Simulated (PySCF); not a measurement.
## [Yb(C4H4)2]−: from a saddle point downhill

PySCF 2.14.0, RKS BP86, Yb lcecp-1-SVP with ECP59, C def2-SVP, H def2-SVP; non-relativistic Hamiltonian with scalar-relativistic core potentials where named; density fitting; no spin-orbit coupling. Relaxed within the symmetry of its start, the geometry (D4) is

```xyz
17

Yb    0.0000    0.0000    0.0000
C     1.0038    0.2745    2.2876
C    -0.2745    1.0038    2.2876
C    -1.0038   -0.2745    2.2876
C     0.2745   -1.0038    2.2876
H     2.0534    0.5616    2.4557
H    -0.5616    2.0534    2.4557
H    -2.0534   -0.5616    2.4557
H     0.5616   -2.0534    2.4557
C     1.0038   -0.2745   -2.2876
C    -0.2745   -1.0038   -2.2876
C    -1.0038    0.2745   -2.2876
C     0.2745    1.0038   -2.2876
H     2.0534   -0.5616   -2.4557
H    -0.5616   -2.0534   -2.4557
H    -2.0534    0.5616   -2.4557
H     0.5616    2.0534   -2.4557
```

and its lowest harmonic modes are -219, -219, -190, -190, -28, -28 cm⁻¹ (negative: unstable). It was moved along the lowest mode and relaxed again.

Where does it end, and how much lower?

In C1, 0.072 eV lower, after 33 steps:
```xyz
17

Yb   -0.5659   -0.0338   -0.0067
C     0.9706    0.2913    2.0344
C    -0.2516    1.0174    2.2905
C    -1.0201   -0.2497    2.3801
C     0.2600   -0.9908    2.1034
H     1.9898    0.5857    1.7248
H    -0.5209    2.0880    2.3385
H    -1.8528   -0.5272    3.0493
H     0.5887   -2.0063    2.3775
C     1.0140   -0.2804   -2.0222
C    -0.2000   -1.0049   -2.3259
C    -0.9709    0.2624   -2.3955
C     0.2975    0.9984   -2.0681
H     2.0280   -0.5786   -1.6999
H    -0.4611   -2.0728   -2.4333
H    -1.7950    0.5564   -3.0682
H     0.6245    2.0289   -2.2788
```

How do the contacts change?


```
       contact  saddle (Å)  end (Å)
 Yb1–C2 (C4H4)       2.513    2.575
Yb1–C10 (C4H4)       2.513    2.573
 Yb1–C4 (C4H4)       2.513    2.439
Yb1–C12 (C4H4)       2.513    2.441
```


No frequency check is given for the end, and other unstable modes may remain.

An lcecp potential fixes the number of 4f electrons, so in runs with it no electron can move into or out of that shell.

State: singlet in the valence, with the 4f electrons in the core potential.

Time and hardware: 3 timed runs behind this (inputs of 17 atoms) took 62 s to 4.5 min of wall time each, on 4 threads of Arm Neoverse V2. The hosts were shared with other jobs, which can slow a run.
